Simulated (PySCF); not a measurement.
C$_{3}$H$_{9}$In (SMILES [CH3][In]([CH3])[CH3]), singlet, geometry from GFN2-xTB (such geometries of metal compounds can be far from the true shape) (core potentials on In); PySCF with MN15/def2-SV(P).

Starting point, a job that works:

Input for PySCF:
```python
from pyscf import gto, scf, dft

mol = gto.M(
    atom='''
In   -0.000271    0.000588   -0.000699
C    -1.547414   -1.603627   -0.255167
H    -1.476459   -2.031502   -1.255105
H    -2.545325   -1.184255   -0.130214
H    -1.399044   -2.394809    0.478474
C    -0.162120    1.916997   -1.155486
H     0.802561    2.172802   -1.592476
H    -0.463524    2.724526   -0.488383
H    -0.900661    1.823226   -1.950320
C     1.711036   -0.315964    1.413937
H     2.336469    0.574228    1.462973
H     2.317505   -1.157123    1.078655
H     1.332729   -0.540359    2.410941
''',
    basis='def2-sv(p)',
    ecp={'In': 'def2-sv(p)'},
    charge=0,
    spin=0,
    verbose=4,
)

mf = dft.RKS(mol)
mf.xc = 'mn15'
mf.kernel()
```

It converges to -309.11884 Eh.

Edit:
```diff
     charge=0,
-    spin=0,
+    spin=1,
 )
```

### Question
Predict the outcome of the edited job.

### Answer
spin was given the multiplicity 2S+1, but PySCF reads 2S. The program stops before any SCF cycle: `RuntimeError: Electron number 48 and spin 1 are not consistent`.

Edit:
```diff
 mf.xc = 'mn15'
+mf.max_cycle = 4
 mf.kernel()
```

### Question
What happens when this is run?

### Answer
max_cycle is too small for the SCF. The run doesn't converge: `SCF not converged.`.

Edit:
```diff
     atom='''
-In   -0.000271    0.000588   -0.000699
-C    -1.547414   -1.603627   -0.255167
-H    -1.476459   -2.031502   -1.255105
-H    -2.545325   -1.184255   -0.130214
-H    -1.399044   -2.394809    0.478474
-C    -0.162120    1.916997   -1.155486
-H     0.802561    2.172802   -1.592476
-H    -0.463524    2.724526   -0.488383
-H    -0.900661    1.823226   -1.950320
-C     1.711036   -0.315964    1.413937
-H     2.336469    0.574228    1.462973
-H     2.317505   -1.157123    1.078655
-H     1.332729   -0.540359    2.410941
+In   -0.00027071    0.00058834   -0.00069908
+C    -1.54741402   -1.60362658   -0.25516667
+H    -1.47645898   -2.03150186   -1.25510468
+H    -2.54532539   -1.18425536   -0.13021367
+H    -1.39904443   -2.39480853    0.47847392
+C    -0.16211960    1.91699700   -1.15548571
+H     0.80256149    2.17280153   -1.59247574
+H    -0.90066120    1.82322629   -1.95032013
+C     1.71103614   -0.31596421    1.41393740
+H     2.33646867    0.57422770    1.46297261
+H     2.31750483   -1.15712290    1.07865522
+H     1.33272866   -0.54035921    2.41094086
 ''',
```

### Question
What happens when this is run?

### Answer
The line of atom 8 (H) was lost. The program stops before any SCF cycle: `RuntimeError: Electron number 47 and spin 0 are not consistent`.

Edit:
```diff
 ''',
-    basis='def2-sv(p)',
-    ecp={'In': 'def2-sv(p)'},
+    basis='6-311g**',
     charge=0,
```

### Question
What does the program do after this edit?

### Answer
6-311G** has no functions for one of the elements. The program stops before any SCF cycle: `pyscf.lib.exceptions.BasisNotFoundError: Basis set not found for In in 6-311g**`.
